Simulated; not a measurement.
Values are calculated unless marked as measured or tabulated.
All-electron atom: the lawrencium ion Lr52+ in [Kr] 4d10 4f4.5 5f0.5 (fractional occupations, a model configuration). Level of theory: Dirac Kohn-Sham, exchange-only LDA, spin-unpolarised, spherical densities, point nucleus; open shells fill j = l - 1/2 first (a radial shooting solver on a logarithmic mesh with Libxc functionals).

Unscreened Slater integrals over Kohn-Sham orbitals (eV). Large and small components are both included. Empty in this configuration: 4f7/2.

integral          value
F0(5f5/2,5f5/2)  48.736
F2(5f5/2,5f5/2)  24.876
F4(5f5/2,5f5/2)  17.085
F0(5f5/2,4f5/2)  60.527
F2(5f5/2,4f5/2)  20.852
F4(5f5/2,4f5/2)  11.004
G0(5f5/2,4f5/2)  5.7656
G2(5f5/2,4f5/2)  8.1759
G4(5f5/2,4f5/2)  6.7379
F0(5f5/2,4d5/2)  58.849
F2(5f5/2,4d5/2)  20.727
F4(5f5/2,4d5/2)  10.771
G1(5f5/2,4d5/2)  4.8965
G3(5f5/2,4d5/2)  5.1058
G5(5f5/2,4d5/2)  4.4551
F0(5f5/2,4d3/2)  59.286
F2(5f5/2,4d3/2)  20.353
G1(5f5/2,4d3/2)  4.3877
G3(5f5/2,4d3/2)  4.8692
F0(5f5/2,4f7/2)  60.304
F2(5f5/2,4f7/2)  20.971
F4(5f5/2,4f7/2)  11.083
G2(5f5/2,4f7/2)  7.9781
G4(5f5/2,4f7/2)  6.6267
G6(5f5/2,4f7/2)  5.3379
F0(4f5/2,4f5/2)  96.681
F2(4f5/2,4f5/2)  51.812
F4(4f5/2,4f5/2)  33.978
F0(4f5/2,4d5/2)  90.411
F2(4f5/2,4d5/2)  44.428
F4(4f5/2,4d5/2)  28.642
G1(4f5/2,4d5/2)  43.168
G3(4f5/2,4d5/2)  30.292
G5(4f5/2,4d5/2)  22.408
F0(4f5/2,4d3/2)  92.054
F2(4f5/2,4d3/2)  45.606
G1(4f5/2,4d3/2)  46.201
G3(4f5/2,4d3/2)  32.074
F0(4f5/2,4f7/2)  95.941
F2(4f5/2,4f7/2)  51.529
F4(4f5/2,4f7/2)  33.820
G2(4f5/2,4f7/2)  50.743
G4(4f5/2,4f7/2)  33.326
G6(4f5/2,4f7/2)  24.455
F0(4d5/2,4d5/2)  86.875
F2(4d5/2,4d5/2)  44.041
F4(4d5/2,4d5/2)  29.956
F0(4d5/2,4d3/2)  88.250
F2(4d5/2,4d3/2)  44.545
G2(4d5/2,4d3/2)  44.028
G4(4d5/2,4d3/2)  29.968
F0(4d5/2,4f7/2)  89.822
F2(4d5/2,4f7/2)  44.485
F4(4d5/2,4f7/2)  28.796
G1(4d5/2,4f7/2)  43.892
G3(4d5/2,4f7/2)  30.786
G5(4d5/2,4f7/2)  22.772
F0(4d3/2,4d3/2)  89.726
F2(4d3/2,4d3/2)  45.225
F0(4d3/2,4f7/2)  91.426
F2(4d3/2,4f7/2)  45.621
G3(4d3/2,4f7/2)  32.042
G5(4d3/2,4f7/2)  23.589
F0(4f7/2,4f7/2)  95.225
F2(4f7/2,4f7/2)  51.279
F4(4f7/2,4f7/2)  33.688
F6(4f7/2,4f7/2)  24.724

Run time: the calculation behind this took 0.2 s (wall time) on one thread (processor not recorded).
